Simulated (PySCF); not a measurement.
Below is a simulated gas-phase C 1s photoelectron spectrum of `COC(OC)OC` (trimethoxymethane).

Every computed line was given a Gaussian of 0.7 eV full width at half maximum and an area set by the number of equivalent atoms; the highest printed point is 100. Method: PySCF 2.14.0, delta-SCF UKS SCAN, pcX-2 on the ionised atom, pcseg-1 elsewhere, spin-free X2C.

binding energy (eV), intensity and a bar:
```
    291.3          0 
    291.4          1 
    291.5          3 #
    291.6          7 ##
    291.7         14 ####
    291.8         25 ########
    291.9         41 ############
    292.0         61 ##################
    292.1         81 ########################
    292.2         95 #############################
    292.3        100 ##############################
    292.4         94 ############################
    292.5         79 ########################
    292.6         59 ##################
    292.7         39 ############
    292.8         24 #######
    292.9         13 ####
    293.0          6 ##
    293.1          3 #
    293.2          1 
    293.3          0 
    293.4          0 
    293.5          0 
    293.6          0 
    293.7          0 
    293.8          0 
    293.9          0 
    294.0          1 
    294.1          2 #
    294.2          5 ##
    294.3          9 ###
    294.4         15 ####
    294.5         22 ######
    294.6         28 ########
    294.7         32 ##########
    294.8         33 ##########
    294.9         31 #########
    295.0         25 ########
    295.1         19 ######
    295.2         12 ####
    295.3          7 ##
    295.4          4 #
    295.5          2 #
    295.6          1 
    295.7          0 
    295.8          0
```

Problem. Count the maxima, the lines and the sites behind this envelope.

Solution. The curve has 2 maxima (at 292.3 and 294.8 eV). Under it lie 2 lines from 2 inequivalent carbon sites.

Problem. Decompose the envelope and assign each component. Numbering: `[CH3:1][O:2][CH:3]([O:4][CH3:5])[O:6][CH3:7]`.

Solution. 
```json
{"position (eV)": "292.29", "relative area": "3", "line": "C 1s", "atoms": "C1/C5/C7", "environment": "methoxy carbon"}
{"position (eV)": "294.78", "relative area": "1", "line": "C 1s", "atoms": "C3", "environment": "sp3 carbon bearing three or more oxygens"}
```

The listed C 1s values span 2.49 eV, from C1/C5/C7 (bonded to O and 3 H) to C3 (bonded to 3 O and H).

The curve has no shake-up lines and no vibrational structure. One atom of each set of topologically equivalent atoms was ionised and stands for the set; in this conformer not all members are related by symmetry, and their own values weren't computed. One conformer (not necessarily the lowest) at the PBE0-D3(BJ)/def2-SVP geometry, without solvent, vibrations or thermal averaging.

Shape of the structure used: `[CH3:1][O:2][CH:3]([O:4][CH3:5])[O:6][CH3:7]`: C1–O2–C3–O4 -69°, O2–C3–O4–C5 -64°, O2–C3–O6–C7 -62°.

Timing: the PySCF run behind this (17 atoms in its input) took 43 s of wall time on one thread (processor not recorded).
